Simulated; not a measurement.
# Molecular dynamics of Tl18NO

Input file:

```yaml
accuracy: low
crystal:
  lattice:
    - [6.92, 0.0, 0.0]
    - [5.19, 8.989344, 0.0]
    - [0.0, 0.0, 18.53254]
  atoms:
    - { symbol: Tl, position: [0.0, 0.0, 0.0539591] }
    - { symbol: Tl, position: [0.5, 0.0, 0.0539591] }
    - { symbol: Tl, position: [0.0, 0.3333333, 0.0539591] }
    - { symbol: Tl, position: [0.5, 0.3333333, 0.0539591] }
    - { symbol: Tl, position: [0.0, 0.6666667, 0.0539591] }
    - { symbol: Tl, position: [0.5, 0.6666667, 0.0539591] }
    - { symbol: Tl, position: [-0.1666667, 0.2222222, 0.2032247] }
    - { symbol: Tl, position: [0.3333333, 0.2222222, 0.2032247] }
    - { symbol: Tl, position: [-0.1666667, 0.5555556, 0.2032247] }
    - { symbol: Tl, position: [0.3333333, 0.5555556, 0.2032247] }
    - { symbol: Tl, position: [-0.1666667, 0.8888889, 0.2032247] }
    - { symbol: Tl, position: [0.3333333, 0.8888889, 0.2032247] }
    - { symbol: Tl, position: [0.0, 0.0, 0.3524903] }
    - { symbol: Tl, position: [0.5, 0.0, 0.3524903] }
    - { symbol: Tl, position: [0.0, 0.3333333, 0.3524903] }
    - { symbol: Tl, position: [0.5, 0.3333333, 0.3524903] }
    - { symbol: Tl, position: [0.0, 0.6666667, 0.3524903] }
    - { symbol: Tl, position: [0.5, 0.6666667, 0.3524903] }
    - { symbol: "N", position: [0.1794782, 0.7761188, 0.5128715] }
    - { symbol: O, position: [0.1794782, 0.7761188, 0.5765433] }
basis:
  ecutwfc: 420.0
kpoints:
  mp_grid: { grid: [2, 1, 1] }
hamiltonian:
  xc: pbe
scf:
  occupations: { method: fermi_dirac, width: 0.1 }
  lower_state_search: "off"
md:
  timestep: 1
  n_steps: 370
  ensemble: nve
  initial_velocities: zero
  seed: 480667
  initial_site_velocities:
    - { site: 18, velocity: [0.0, 0.0, -0.016039] }
    - { site: 19, velocity: [0.0, 0.0, -0.016039] }
  constraints: [{ sites: [0, 1, 2, 3, 4, 5] }]
```

Run as:

```bash
$ dft run input.yaml --threads 2 --pin off --max-ram 5120MiB --backend cpu --events-out ev --progress --plain --runs-dir out
```

It starts from an unrelaxed structure (largest force component 1.34 eV/Å).

Output, in part (step lines):

```
md step     0: t =     0.00 fs  T =   221.0 K  F+E_penalty+E_count = -206939.81999188 eV  E_kin = 0.400010 eV  conserved = -206939.41998139 eV  (13 SCF iters)
md step     1: t =     1.00 fs  T =   224.2 K  F+E_penalty+E_count = -206939.82571250 eV  E_kin = 0.405707 eV  conserved = -206939.42000573 eV  (10 SCF iters)
md step     2: t =     2.00 fs  T =   228.2 K  F+E_penalty+E_count = -206939.83294039 eV  E_kin = 0.412877 eV  conserved = -206939.42006329 eV  (10 SCF iters)
md step     3: t =     3.00 fs  T =   232.4 K  F+E_penalty+E_count = -206939.84077046 eV  E_kin = 0.420636 eV  conserved = -206939.42013480 eV  (10 SCF iters)
md step     4: t =     4.00 fs  T =   236.5 K  F+E_penalty+E_count = -206939.84808527 eV  E_kin = 0.427891 eV  conserved = -206939.42019441 eV  (10 SCF iters)
md step     5: t =     5.00 fs  T =   239.7 K  F+E_penalty+E_count = -206939.85396823 eV  E_kin = 0.433751 eV  conserved = -206939.42021700 eV  (4 SCF iters)
md step     6: t =     6.00 fs  T =   242.0 K  F+E_penalty+E_count = -206939.85808679 eV  E_kin = 0.437897 eV  conserved = -206939.42018969 eV  (3 SCF iters)
md step     7: t =     7.00 fs  T =   243.6 K  F+E_penalty+E_count = -206939.86088454 eV  E_kin = 0.440764 eV  conserved = -206939.42012019 eV  (3 SCF iters)
[... lines left out ...]
md step   370: t =   370.00 fs  T =   406.6 K  F+E_penalty+E_count = -206940.15591469 eV  E_kin = 0.735838 eV  conserved = -206939.42007694 eV  (9 SCF iters)
```

The steps, from the saved trajectory:

```tsv
time (fs)	T (K)	potential energy less start (eV)	conserved less start (meV/atom)
0	221	0.000	0.00
12	259	-0.069	-0.01
24	308	-0.158	-0.01
36	362	-0.256	-0.01
48	412	-0.345	-0.01
60	430	-0.378	-0.01
72	377	-0.282	-0.01
84	245	-0.043	-0.01
96	117	0.189	0.00
108	105	0.210	0.00
120	216	0.010	-0.01
132	350	-0.234	-0.01
144	431	-0.380	-0.01
156	446	-0.408	-0.01
168	419	-0.358	-0.01
180	372	-0.273	-0.01
192	320	-0.179	0.00
204	276	-0.100	0.00
216	240	-0.035	-0.01
228	212	0.016	-0.01
240	192	0.053	0.00
252	183	0.069	0.00
264	189	0.058	-0.01
276	201	0.036	-0.01
288	214	0.012	-0.01
300	233	-0.022	0.00
312	259	-0.070	-0.01
324	288	-0.121	-0.01
336	313	-0.166	-0.01
348	339	-0.214	0.00
360	375	-0.278	-0.01
```

All steps were run. The conserved energy stayed within 0.016 meV per atom of its start (net change -0.0048 meV per atom), so the integration is sound. A run of 0.37 ps of so small a system gives no equilibrium averages. Limits of this set-up: coarse k mesh, thin slab, slab without dipole correction, odd electron count without spin, a typed lattice constant that wasn't relaxed here, low accuracy level.

Mean squared displacements from the first frame to the last: Tl 0.09 Å², N 0.32 Å², O 0.28 Å².

Last frame:

```xyz
20
Lattice="6.9200 0.0000 0.0000 5.1900 8.9893 0.0000 0.0000 0.0000 18.5325" Properties=species:S:1:pos:R:3
Tl 0.000 0.000 1.000
Tl 3.460 0.000 1.000
Tl 1.730 2.996 1.000
Tl 5.190 2.996 1.000
Tl 3.460 5.993 1.000
Tl 6.920 5.993 1.000
Tl -0.101 2.367 3.754
Tl 3.303 2.183 3.874
Tl 1.666 5.213 3.570
Tl 5.070 5.085 3.847
Tl 3.352 8.103 4.218
Tl 6.808 8.219 4.039
Tl 0.084 0.236 6.794
Tl 3.638 -0.312 6.944
Tl 1.809 2.839 6.832
Tl 5.147 2.970 6.945
Tl 3.438 5.691 6.850
Tl 6.910 5.904 6.433
N 5.016 7.421 9.273
O 5.114 7.425 10.452
```

Run time: 34 min on 2 threads of Intel(R) Xeon(R) Platinum 8488C (Sapphire Rapids), with other jobs on the host, peak memory 2.2 GiB.
